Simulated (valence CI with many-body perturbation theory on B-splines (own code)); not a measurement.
**Mc CXI: key properties**

Computed by configuration interaction combined with many-body perturbation theory (CI+MBPT): three valence electrons over a frozen Dirac-Fock core [He], radial functions for each j: 11 s, 11 p, 9 d, 7 f, 5 g, 2 h, 1 i, with the one-electron correlation potential Σ1 (screened to all orders), the two-electron term Σ2, the three-electron term Σ3, Breit, model QED; selected single and double excitations, second order for the rest (own B-spline code, finite nucleus).

No measured spectrum was set against this ion. As an estimate, large intervals hold to a few tenths of a per cent, small ones and those within an open d or f shell to about a per cent. The start configuration was taken from a lighter ion of the sequence.

Levels are named by their leading jj configuration (3d3/2^4 stands for four electrons in 3d with j = 3/2), which in mixed levels can hold well under half, so a name can repeat and another be missing.

Rates and lifetimes use the calculated energies. Strong lines usually hold to 10 to 20 %, long lifetimes can be off by a factor of two.

(1) What is the ground level?

(2) How well does LS coupling describe the low levels?

(3) Among levels below 392780 × 10³ cm⁻¹, which E1 lines absorb most strongly from the ground level?

(4) What are the static dipole polarisabilities of the lowest levels?

(5) What is the ionisation energy?

(6) Where does the other parity begin?

(7) Name the longest-lived excited levels whose lifetime is computed, and their main decay.

Results:

(1) (2s^2 2p1/2) J=1/2, composition 100 % 2s²2p ²P°, g = 0.512.

(2) Among the lowest 20 levels the leading LS term, summed over configurations, holds 77 % on average. For single configurations the figures are 76 % in LS and 99 % in jj coupling. Terms mix most in the J = 1/2 level at 3793.8 × 10³ cm⁻¹, where the leading one holds 45 %.

(3) to (2s 2p1/2 2p3/2) J=3/2 at 0.08992 nm, f = 0.422; to (2s^2 3d3/2) J=3/2 at 0.03275 nm, f = 0.359; to (2s 2p1/2 2p3/2) J=1/2 at 0.08987 nm, f = 0.217.

(4) (2s^2 2p1/2) J=1/2 1.47e-05 bohr³, of which the core gives 1.86e-08.

(5) 57654 eV.

(6) At (2s 2p1/2^2) J=1/2, 3793.8 × 10³ cm⁻¹.

(7) (2s 2p1/2^2) J=1/2 at 3793.8 × 10³ cm⁻¹ lives 30.1 ps, mostly by E1 to (2s^2 2p1/2) J=1/2; (2s 2p1/2 2p3/2) J=5/2 at 109900 × 10³ cm⁻¹ lives 1.65 ps, mostly by E2 to (2s 2p1/2^2) J=1/2.

Cost: the run behind this needed 1.9 min of wall time on one thread of Arm Neoverse V1. The host was shared with other jobs.
